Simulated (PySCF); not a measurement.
Isomers of C4H13FSi4, one GFN2-xTB conformer each. Single-point energies are computed at PBE0/pcSseg-1 (PySCF, gas phase, no added dispersion term), electronic only.

Task: Rank them by PBE0/pcSseg-1 energy, lowest first (kcal/mol).
A. `[CH3:1]/[CH:2]=[CH:3]/[Si@@H:4]1[CH2:5][SiH2:6][SiH2:7][Si@H:8]1[F:9]` with C2–C3–Si4–C5 -131°, C3–Si4–C5–Si6 -75°, Si4–C5–Si6–Si7 -37°, C5–Si6–Si7–Si8 15°, Si6–Si7–Si8–F9 -108°
B. `[CH2:1]=[C:2]([CH3:3])[Si@@:4]1([F:5])[SiH2:6][SiH2:7][Si@H:8]1[CH3:9]` with C1–C2–Si4–F5 3°
C. `[CH2:1]=[CH:2]/[C:3](=[CH:4]/[F:5])[SiH2:6][SiH2:7][SiH2:8][SiH3:9]` with C1–C2–C3–C4 -164°, C2–C3–Si6–Si7 -95°, C3–Si6–Si7–Si8 -61°, Si6–Si7–Si8–Si9 -62°
D. `[CH3:1]/[CH:2]=[CH:3]\[Si@@H:4]1[CH2:5][SiH2:6][SiH2:7][Si@@H:8]1[F:9]` with C2–C3–Si4–C5 178°, C3–Si4–C5–Si6 -80°, Si4–C5–Si6–Si7 -41°, C5–Si6–Si7–Si8 22°, Si6–Si7–Si8–F9 114°
E. `[CH2:1]=[CH:2][CH2:3][Si@@H:4]1[SiH2:5][Si@H:6]([F:7])[Si@@H:8]1[CH3:9]` with C1–C2–C3–Si4 -110°, C2–C3–Si4–Si5 164°
F. `[CH2:1]=[CH:2][CH2:3][Si@@H:4]1[SiH2:5][Si@@H:6]([F:7])[Si@H:8]1[CH3:9]` with C1–C2–C3–Si4 100°, C2–C3–Si4–Si5 44°, C3–Si4–Si5–Si6 -106°, Si4–Si5–Si6–F7 -118°, Si5–Si6–Si8–C9 -108°, C3–Si4–Si8–Si6 107°
G. `[CH3:1][C:2]#[C:3][Si@@H:4]([CH2:5][SiH3:6])[Si@@H:7]([F:8])[SiH3:9]` with C3–Si4–C5–Si6 -170°, C3–Si4–Si7–F8 134°

Result: A (0.0), D (1.1), B (4.6), E (9.3), F (9.4), G (35.5), C (70.4).

As drawn, the lowest has an Si–F bond, which the highest lacks. Neighbours under 2.5 kcal/mol apart (C/C=C/[Si@@H]1C[SiH2][SiH2][Si@H]1F and C/C=C\[Si@@H]1C[SiH2][SiH2][Si@@H]1F; C=CC[Si@@H]1[SiH2][Si@H](F)[Si@@H]1C and C=CC[Si@@H]1[SiH2][Si@@H](F)[Si@H]1C) can change places with a better method, another conformer or zero-point energy. C/C=C/[Si@@H]1C[SiH2][SiH2][Si@H]1F and C/C=C\[Si@@H]1C[SiH2][SiH2][Si@@H]1F are stereoisomers, 1.1 kcal/mol apart in the conformers taken. C=CC[Si@@H]1[SiH2][Si@H](F)[Si@@H]1C and C=CC[Si@@H]1[SiH2][Si@@H](F)[Si@H]1C are stereoisomers, 0.1 kcal/mol apart in the conformers taken. GFN2-xTB itself gives, in the same order: 0.0, 0.2, 17.1, 18.3, 17.3, 5.7, 49.6. Both levels put the same isomer lowest; measured from each level's own lowest isomer, the values differ by up to 29.8 kcal/mol (CC#C[Si@@H](C[SiH3])[Si@@H](F)[SiH3]: 5.7 against 35.5).

Task: Which frontier levels, dipoles and rotational constants go with these structures?

Result: 
```
                              SMILES  HOMO (eV, PBE0/pcSseg-1)  LUMO (eV)  dipole (D)        A, B, C (MHz)
 C/C=C/[Si@@H]1C[SiH2][SiH2][Si@H]1F                     -7.18      -1.49        2.39   1045, 520.2, 426.3
C/C=C\[Si@@H]1C[SiH2][SiH2][Si@@H]1F                     -7.23      -1.54        1.22   1155, 627.2, 474.6
C=C(C)[Si@@]1(F)[SiH2][SiH2][Si@H]1C                     -7.06      -1.78        2.27   1051, 628.2, 536.8
C=CC[Si@@H]1[SiH2][Si@H](F)[Si@@H]1C                     -7.15      -1.90        1.58   1095, 595.8, 472.5
C=CC[Si@@H]1[SiH2][Si@@H](F)[Si@H]1C                     -7.23      -1.86        1.97   1046, 613.5, 538.6
CC#C[Si@@H](C[SiH3])[Si@@H](F)[SiH3]                     -7.50      -1.24        3.22  804.0, 477.2, 369.2
 C=C/C(=C/F)[SiH2][SiH2][SiH2][SiH3]                     -6.89      -0.99        1.42   1240, 469.4, 401.2
```

Time and hardware: 7 timed runs behind this (PBE0/pcSseg-1 NMR shielding; inputs of 22 atoms) needed 78 s to 2.4 min of wall time each (median 1.9 min), on one thread of Arm Neoverse N1 or Arm Neoverse V2. The hosts were shared with other jobs.
